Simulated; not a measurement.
Consider the ligand exchange at a Ta–C bond: `[CH3][Ta]([CH3])([CH3])=[O]` + H–F → `[CH3][Ta]([CH3])(=[O])[F]` + CH₄.

Isolated molecules relaxed with PBE0-D4/def2-TZVP; ΔE leaves out vibrations. CCSD(T)/CBS is the MP2 limit (def2-TZVPP, def2-QZVPP) plus CCSD(T) − MP2 in def2-TZVPP, frozen cores. This one scheme is used for every species. DFT in def2-TZVPP. HSE06 is defined as in plane-wave codes. def2 core potentials past Kr. For Ta outer-core shells are correlated without core-valence functions, which leaves a few kJ/mol of doubt a bond.

| level | ΔE (kcal/mol) |
| --- | --- |
| HSE06-D4 | -48.9 |
| CCSD/def2-TZVPP | -49.0 |

(1) What does CCSD(T)/CBS give? (Best estimate.)

Largest T1 diagnostic among the species: 0.020.

Answers

(1) The calculation gave: -47.9 kcal/mol. The listed levels differ from it by -1.0, -1.1 kcal/mol.

From r2SCAN to r2SCAN0 (25 % exact exchange), in def2-TZVPP and without D4, ΔE moves by +1.2 kcal/mol. At CCSD(T), def2-SVP lies −7.5 kcal/mol from the extrapolated value and def2-TZVPP −0.5 kcal/mol. Leaving LDA and LC-ωPBE aside and taking each functional with its dispersion term where it has one, the values, not all of them listed here, spread over 4.3 kcal/mol, from B97M-V to HSE06-D4. LDA lies +1.6 kcal/mol from PBE without D4.

CCSD(T)/CBS has its own doubt, a few kJ/mol and more with outer-core shells, so smaller differences from it don't rank the levels.

Wall times of runs on species here (2 to 14 atoms): PBE0-D4/def2-TZVPP single point (4 runs), 0.15 to 4.1 s each; B97M-V/def2-TZVPP single point (4 runs), 0.45 to 15 s each; PBE0-D4/def2-TZVP relaxation (4 runs), 0.76 s to 2.5 min each; CCSD(T)/def2-TZVPP single point (4 runs), 0.25 s to 26 min each. They ran on 2 to 4 threads of Arm Neoverse V1 or Arm Neoverse V2 (where recorded). Some hosts were shared, so the times are rough. The program was a development build.
